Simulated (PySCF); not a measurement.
Match the calculated data to a structure.

All candidates are C5H12N2.

* Polarisability: 77.1 au [B3LYP/def2-SVPD]
* 13C NMR: chemical shifts (computed TMS as zero) by class: 59.5 (2 C), 42.0 (1 C), 27.1 (2 C) ppm [GIAO PBE0/pcSseg-1]
* Rotational structure: rotational constants A, B, C: 5.737, 1.850, 1.588 GHz [GFN2-xTB]
* UV, first state: lowest singlet excitation: 5.40 eV (230 nm, f = 0.025) [TDDFT B3LYP/def2-SVPD]
* 1H NMR: chemical shifts (computed TMS as zero) by class: 3.11 (4 H), 2.70 (3 H), 1.95 (1 H), 1.51 (4 H) ppm [GIAO PBE0/pcSseg-1]
* NMR, other nuclei: isotropic shieldings of nuclei other than C and H, by class: 148 (1 N), 161 (1 N) ppm [GIAO PBE0/pcSseg-1]
* Dipole: 1.56 D [B3LYP/def2-SVPD]
* Triplet: lowest triplet excitation (Tamm–Dancoff): 5.28 eV [TDA B3LYP/def2-SVPD]

The electronic properties come from PySCF, for the isolated species, density fitting. Levels stand in brackets. One conformer (not necessarily the lowest) at the GFN2-xTB geometry, without solvent, vibrations or thermal averaging. GFN2-xTB frequencies show an imaginary mode (34i cm⁻¹), so this geometry is no minimum at that level. NMR classes are plain means over equivalent atoms (diastereotopic ones count apart unless rotation or inversion swaps them), as if these changed places fast.

Problem. Which candidate is it?
A. `NN1CCCCC1`
B. `CC(C)(C)/C=N/N`
C. `CNN1CCCC1`
D. `CN/N=C/C(C)C`
E. `CN1CCCN1C`

Solution. C. It is `CNN1CCCC1`. Numbering: `[CH3:1][NH:2][N:3]1[CH2:4][CH2:5][CH2:6][CH2:7]1`. Its formula, C5H12N2, gives 1 degree of unsaturation: 1 ring and 0 π bonds in the structure found. 5 carbons fall into 3 classes; from least to most shielded: ring sp3 carbon bound to nitrogen [C4/C7] (59.5 ppm, 2 C, up to 4.0 ppm apart in this geometry), N-methyl carbon [C1] (42.0 ppm), ring CH2 carbon [C5/C6] (27.1 ppm, 2 C, up to 3.0 ppm apart in this geometry). Hydrogen classes from least to most shielded: 4 H on 2 like atoms (sp3 carbon bound to nitrogen), C4/C7 (3.11 ppm, a mean of values up to 1.1 ppm apart in this geometry), 3 H on an N-methyl carbon, C1 (2.70 ppm), 1 H on a hydrazine nitrogen, N2 (1.95 ppm), 4 H on 2 ring CH2 carbons, C5/C6 (1.51 ppm). The other shieldings belong to: 148 ppm, hydrazine nitrogen [N2]; 161 ppm, hydrazine nitrogen [N3]. The optimised geometry has point group C1 and is an asymmetric top.

The others, at the same levels:
- `CC(C)(C)/C=N/N` fails: its computed 13C shifts are 146.9 (1 C), 36.3 (1 C), 29.6 (3 C) ppm, 1H shifts are 6.78 (1 H), 5.09 (2 H), 1.03 (9 H) ppm and lowest singlet excitation is 5.69 eV (218 nm, f = 0.085) (against 5.40 eV).
- `NN1CCCCC1` fails: its computed 13C shifts are 63.7 (2 C), 30.5 (2 C), 28.1 (1 C) ppm, 1H shifts are 2.65 (2 H), 2.42 (4 H), 1.61 (4 H), 1.25 (2 H) ppm and rotational constant A is 4.558 GHz (against 5.737 GHz).
- `CN/N=C/C(C)C` fails: it has 4 carbon classes against 3; its computed 13C shifts are 138.6 (1 C), 40.2 (1 C), 37.0 (1 C), 23.6 (2 C) ppm, 1H shifts are 6.41 (1 H), 4.16 (1 H), 3.17 (3 H), 2.36 (1 H), 1.01 (6 H) ppm and rotational constant A is 6.693 GHz (against 5.737 GHz).
- `CN1CCCN1C` fails: its computed 13C shifts are 51.6 (2 C), 46.9 (2 C), 27.6 (1 C) ppm, 1H shifts are 2.90 (4 H), 2.46 (6 H), 2.05 (2 H) ppm and rotational constant A is 3.331 GHz (against 5.737 GHz).

Each candidate is one conformer, not necessarily the lowest. The conformers computed, where there is a choice (atom-mapped SMILES and torsion angles):
- `[CH3:1][C:2]([CH3:3])([CH3:4])/[CH:5]=[N:6]/[NH2:7]`: C1–C2–C5–N6 124°, H–N7–N6–C5 18°, H–N7–N6–C5 154°
- `[CH3:1][NH:2]/[N:3]=[CH:4]/[CH:5]([CH3:6])[CH3:7]`: C1–N2–N3–C4 159°, N3–C4–C5–C6 128°

The conformers of `CNN1CCCC1`, `NN1CCCCC1` and `CN1CCCN1C` aren't listed.

Run times: 10 timed runs behind this (inputs of 19 atoms) took 18 s to 2.2 min of wall time each (median 66 s), on one thread of various Arm Neoverse and Intel Xeon processors (where recorded). Among them: PBE0/pcSseg-1 NMR shielding (5 runs), 18 to 76 s each; TDDFT PBE0/def2-SVPD, 96 s; TDDFT B3LYP/def2-SVPD (2 runs), 91 s to 1.9 min each. This isn't a like-for-like benchmark. Some hosts were shared with other jobs.
